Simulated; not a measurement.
Results of a calculation; reference values are marked as such.
Species: neutral protactinium. Configuration: [Rn] 5f2 6d1 7s2. Code: a radial shooting solver on a logarithmic mesh with Libxc functionals. Model: scalar-relativistic Kohn-Sham, r2SCAN, spin-polarised, spherical densities, finite nucleus; open shells are filled with parallel spins first (spin-orbit coupling, left out, can overturn this in heavy ions); meta-GGA in the generalised Kohn-Sham scheme; Fermi nuclear charge, rms radius 5.6995 fm; hard spherical wall at 12 bohr.

Normalised radial functions P(r) = r R(r), r in bohr:

r,6p up,6d up
0.003167,0.0125,0.0001
0.004361,0.0205,0.0003
0.005958,0.0326,0.0007
0.008204,0.0512,0.0016
0.01121,0.0765,0.0035
0.01544,0.1091,0.0077
0.02126,0.1419,0.0161
0.02904,0.1584,0.0313
0.03999,0.1328,0.0567
0.05463,0.0424,0.0897
0.07524,-0.1049,0.1188
0.1036,-0.2145,0.1125
0.1416,-0.1471,0.0399
0.1949,0.1181,-0.0896
0.2684,0.3084,-0.1729
0.3667,0.1065,-0.0912
0.5051,-0.3388,0.1322
0.69,-0.4214,0.2743
0.9502,0.0979,0.1463
1.309,0.7129,-0.1956
1.788,0.8541,-0.4973
2.462,0.5615,-0.6022
3.39,0.2220,-0.5160
4.632,0.0548,-0.3466
6.378,0.0066,-0.1697
8.714,0.0003,-0.0560
12,0.0000,0.0000

6p up: eigenvalue -23.696 eV, 4 radial nodes at r = 0.0604, 0.172, 0.397, 0.908 bohr, <r> = 1.86 bohr, 90 % of the charge inside 2.69 bohr. 6d up: eigenvalue -2.707 eV, 3 radial nodes at r = 0.157, 0.422, 1.10 bohr, <r> = 3.22 bohr, 90 % of the charge inside 5.06 bohr.

Timing: the calculation behind this took 0.55 s (wall time) on one thread (processor not recorded).
